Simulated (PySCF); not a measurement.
Ligands exchanged one at a time, Ge Cl-OCH3. Isolated molecules, 0 K electronic values unless said otherwise. One relaxed conformer stands for each flexible species; it need not be the lowest. Strings in code marks are SMILES. All members: neutral, multiplicity 1. Level: B3LYP-D3(BJ)/def2-TZVP // PBE0-D3(BJ)/def2-SVP (PySCF), beside PBE-D3(BJ)/def2-TZVP // PBE0-D3(BJ)/def2-SVP (PySCF) at the same geometries. B3LYP has the VWN-RPA correlation part, as in Gaussian. 

```json
[
 {"species": "`C[O][Ge]([Cl])([Cl])[Cl]`", "HOMO–LUMO gap, PBE (eV)": "4.58", "HOMO–LUMO gap, B3LYP-D3(BJ) (eV)": "6.62"},
 {"species": "`[Cl][Ge]([Cl])([Cl])[Cl]`", "HOMO–LUMO gap, PBE (eV)": "4.89", "HOMO–LUMO gap, B3LYP-D3(BJ) (eV)": "6.70"},
 {"species": "`C[O][Ge]([Cl])([Cl])[O]C` (C–O–Ge–Cl torsion 58°, Cl–Ge–O–C torsion 58°)", "HOMO–LUMO gap, PBE (eV)": "4.95", "HOMO–LUMO gap, B3LYP-D3(BJ) (eV)": "withheld"},
 {"species": "`C[O][Ge]([Cl])([O]C)[O]C`", "HOMO–LUMO gap, PBE (eV)": "5.41", "HOMO–LUMO gap, B3LYP-D3(BJ) (eV)": "7.54"},
 {"species": "`C[O][Ge]([O]C)([O]C)[O]C`", "HOMO–LUMO gap, PBE (eV)": "5.62", "HOMO–LUMO gap, B3LYP-D3(BJ) (eV)": "7.75"}
]
```

**Question.** Fit y = a + b·x, y being the HOMO–LUMO gap at the first level, to the 4 complete rows by least squares, with x = the PBE value in eV. Give a, b and the rms residual, and predict the withheld value.

**Answer.** Means of the 4 rows: x̄ = 5.125, ȳ = 7.1525 eV. Σ(x − x̄)² = 0.6785 and Σ(x − x̄)(y − ȳ) = 0.80275, so b = 1.183 and a = ȳ − b·x̄ = 1.090 eV. The rms residual is 0.107 eV. At x = 4.95 the line gives 6.95 eV. The run for `C[O][Ge]([Cl])([Cl])[O]C` (C–O–Ge–Cl torsion 58°, Cl–Ge–O–C torsion 58°) gave 7.04 eV, so the line is off by 0.09 eV, within twice the rms residual.

Codes: PySCF.
